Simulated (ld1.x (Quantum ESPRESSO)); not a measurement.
The numbers below are computed, except where a source is named.
Pseudopotentials across the periodic table

Generated with ld1.x 7.5 (TM, RRKJ, ultrasoft, PAW), atompaw 4.2 or ONCVPSP 4.0.1. The cutoff is in Ry: for ld1.x and atompaw files where the sum of valence levels is converged to 10 mRy in a Bessel basis, for ONCV files where the hardest occupied wave has 1 mHa per electron of residual kinetic energy. The error is the largest all-electron minus pseudo excitation energy over each file’s own test configurations (ionisations up to +4, promotions, holes and added fractions of an electron), all of which were solved. The labels leave out finer settings (local radius, basis sizes, second energies), which also bear on the numbers. Spin-polarised tests are not counted. The rows are a selection from randomly drawn settings: files with unsolved tests, undetermined cutoffs or missed reference levels are left out.

A true bound ghost makes a file unfit for plane-wave use even where its test errors are small: the radial tests pick states by their node count and pass the ghost by.

| element | potential | cutoff (Ry) | largest error (meV) | bound ghosts |
| --- | --- | --- | --- | --- |
| Hf | RRKJ, LDA (PZ), scalar-relativistic, rc 2.65/3.10/1.90 (spd), local s, core correction yes, reference 5d2 6s2 6p0 | 21 | -290 | none |
| Tl | TM, BP86, scalar-relativistic, rc 2.15/2.20 (sp), local p, core correction yes, reference 6s2 6p1 | 18 | -381 | none |
| Pb | TM, LDA (PZ), scalar-relativistic, rc 2.00/2.60/2.65 (spd), local d, core correction yes, reference 6s2 6p1.5 | 15 | -136 | s, p |
| Bi | TM semilocal, PBE, scalar-relativistic, rc 1.60/1.90/1.90 (spd), local s, core correction no, reference 6s2 6p3 | 50 | +125 | none |

(1) Fill in the row for Pd: RRKJ, LDA (PZ), scalar-relativistic, rc 1.45/1.15/2.05 (spd), local s, core correction yes, reference 4s2 4p6 4d10 5s0 5p0.

(2) Fill in the row for Am: TM, LDA (PZ), scalar-relativistic, rc 3.50/4.20/3.45 (spd), local s, core correction no, reference 6d1 7s2 7p0.

## Answers

(1) cutoff 100 Ry, largest error +1051 meV, bound ghosts: none.

(2) cutoff 10 Ry, largest error +147 meV, bound ghosts: none.

Time and hardware: 6 timed runs behind this took 1.4 to 2.8 s of wall time each (median 2.1 s), on one thread (processor not recorded).
